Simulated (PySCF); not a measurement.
# A computed series [M(Cp)]+

Computed with PySCF 2.14.0, PBE0, def2-SVP on the ligands, density fitting, scalar-relativistic core potentials, no spin-orbit coupling, vacuum. Each member is relaxed from one template within its symmetry. Distances are means of the shortest metal–ligand contacts, charges and spins Mulliken's; removal energies are rigid, with the ligand's formal charge and no counterpoise, so too large; for an anion taken off a cation in vacuum most of it is the attraction of opposite charges, and multiply charged cations can part far more cheaply with an electron moved from ligand to metal. lcecp potentials hold a fixed number of 4f electrons in the core, out of states, spins and gaps. Ligands: Cp cyclopentadienyl.

```
metal      basis on the metal  point group  M–Cp (Å)  charge on M (e)  removal of one Cp (eV)  strongest infrared band, degenerate modes summed (cm⁻¹)  unstable modes (below −25 cm⁻¹)
   La  lcecp-0-SVP with ECP47          C5v     2.811             1.15                   12.89                                                      803                                0
   Nd  lcecp-0-SVP with ECP50          C5v     2.749             1.10                   13.17                                                      804                                0
   Dy  lcecp-0-SVP with ECP56          C5v     2.667             1.08                   13.47                                                      805                                0
   Yb  lcecp-0-SVP with ECP60          C5v     2.631             1.05                   13.61                                                      804                                0
   Pb     def2-SVP with ECP60          C5v     2.570             0.83                   16.53                                                      842                                0
```

Question: A further member has point group C5v, M–Cp (Å) 2.703, charge on M (e) 1.10, removal of one Cp (eV) 13.34, strongest infrared band, degenerate modes summed (cm⁻¹) 805, unstable modes (below −25 cm⁻¹) 0. Which metal is it?

Answer: Eu, lcecp-0-SVP with ECP53. The answer isn't unique; the calculation gave this one.

From La to Yb the M–Cp distance shrinks by 0.18 Å, the lanthanide contraction, and the energy to remove one Cp rises by 0.72 eV.

One start shape was tried for each, so a minimum needn't be the lowest isomer. Oxidation states forced by the potential, rare, strongly oxidising or of another configuration in reality: [La(Cp)]+, [Nd(Cp)]+, [Dy(Cp)]+.

Timing: 24 timed runs behind this (inputs of 11 atoms) took 0.1 s to 2.9 min of wall time each (median 43 s), on 2 threads of various Arm Neoverse and Intel Xeon processors. The hosts were shared with other jobs.
